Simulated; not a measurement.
The lawrencium ion Lr56+, 47 electrons, occupied as [Kr] 4d10 4f1 (the NIST ground configuration). Calculated with a radial shooting solver on a logarithmic mesh with Libxc functionals: non-relativistic Kohn-Sham, LDA (Slater exchange, Perdew-Wang correlation), spin-unpolarised, spherical densities, point nucleus; relativity is left out, which matters for an element this heavy.

Unscreened Slater integrals over Kohn-Sham orbitals (hartree). Empty in this configuration: 5s.

\begin{tabular}{lr}
integral & value \\ \hline
F0(4f,4f) & 3.6379 \\
F2(4f,4f) & 1.9745 \\
F4(4f,4f) & 1.3014 \\
F6(4f,4f) & 0.95658 \\
F0(4f,4d) & 3.3873 \\
F2(4f,4d) & 1.6750 \\
F4(4f,4d) & 1.0814 \\
G1(4f,4d) & 1.5999 \\
G3(4f,4d) & 1.1383 \\
G5(4f,4d) & 0.84703 \\
F0(4f,4p) & 3.2922 \\
F2(4f,4p) & 1.6142 \\
G2(4f,4p) & 1.1338 \\
G4(4f,4p) & 0.86333 \\
F0(4f,4s) & 3.2594 \\
G3(4f,4s) & 0.93734 \\
F0(4f,5s) & 2.2058 \\
G3(4f,5s) & 0.18667 \\
F0(4d,4d) & 3.2455 \\
F2(4d,4d) & 1.6563 \\
F4(4d,4d) & 1.1302 \\
F0(4d,4p) & 3.1630 \\
F2(4d,4p) & 1.6138 \\
G1(4d,4p) & 1.9344 \\
G3(4d,4p) & 1.2579 \\
F0(4d,4s) & 3.1328 \\
G2(4d,4s) & 1.4602 \\
F0(4d,5s) & 2.1626 \\
G2(4d,5s) & 0.21794 \\
F0(4p,4p) & 3.0993 \\
F2(4p,4p) & 1.6167 \\
F0(4p,4s) & 3.0717 \\
G1(4p,4s) & 2.0584 \\
F0(4p,5s) & 2.1414 \\
G1(4p,5s) & 0.21997 \\
F0(4s,4s) & 3.0474 \\
F0(4s,5s) & 2.1327 \\
G0(4s,5s) & 0.16233 \\
F0(5s,5s) & 1.7972 \\
\end{tabular}

Derived for the open shells (J is the average intra-shell exchange parameter used in DFT+U). 4f: F4/F2 = 0.659, F6/F2 = 0.484, J = (286 F2 + 195 F4 + 250 F6)/6435 = 0.1644 hartree.

The calculation behind this took 0.08 s of wall time on one thread (processor not recorded).
